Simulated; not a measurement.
Reactions of CH₅NSeSi (`N[SiH2]C=[Se]`).

Isolated molecules relaxed with PBE0-D4/def2-TZVP; ΔE leaves out vibrations. CBS: MP2 limit from def2 TZ/QZ plus the TZ coupled-cluster correction, frozen cores. This one scheme is used for every species, atoms too. Open shells (•) are unrestricted, without spin–orbit coupling. Spin–orbit coupling would lower the free atoms: a little for C, Si; clearly for Se. Bonds to Se are less sure, by a few kJ/mol each and by 10 to 20 or more in all where they break to atoms, as the def2 sets lack core-valence functions. Scalar relativity is left out up to krypton. One conformer a species, not always the lowest.

**Question.** Order these by ΔE at CCSD(T)/CBS, lowest first. (An estimate is asked.)
A. `N[SiH2]C=[Se]` + `BO` → `BO[SiH2]N` + `C=[Se]`
B. `N[SiH2]C=[Se]` + CH₃NH₂ → `CNC=[Se]` + `N[SiH3]`
C. `N[SiH2]C=[Se]` → `NC=[Se]` + `[SiH2]`
D. `N[SiH2]C=[Se]` + `FCS[SiH3]` → `N[SiH2]CS[SiH3]` + `FC=[Se]`
E. `N[SiH2]C=[Se]` → C• + 5 H• + N• + Se• + Si•
F. `N[SiH2]C=[Se]` + `N[SiH](O)S` → `N[SiH2]S[SiH](N)O` + `C=[Se]`
G. `N[SiH2]C=[Se]` → `C=[Se]` + `N[SiH]`
H. `N[SiH2]C=[Se]` + `CF` → `FCC=[Se]` + `N[SiH3]`

**Answer.** A (-93.8 kJ/mol), F (-78.1 kJ/mol), B (-37.3 kJ/mol), D (-20.8 kJ/mol), H (+34.5 kJ/mol), G (+166.6 kJ/mol), C (+270.4 kJ/mol), E (+2996.2 kJ/mol).

Largest T1 diagnostic: 0.017, for `NC=[Se]`.

Wall times of runs on species here (3 to 14 atoms): PBE0-D4/def2-TZVP relaxation (17 runs), 1.3 s to 3 min each on 2 to 4 threads, plus one NVIDIA H100 GPU for 2 of the runs; PBE0-D4/def2-TZVP vibrational analysis (13 runs), 0.9 s to 2.4 min each on 2 to 4 threads. They ran on various AMD EPYC, Arm Neoverse and Intel Xeon processors (where recorded). Some hosts and some GPUs were shared, so the times are rough. The program was a development build.
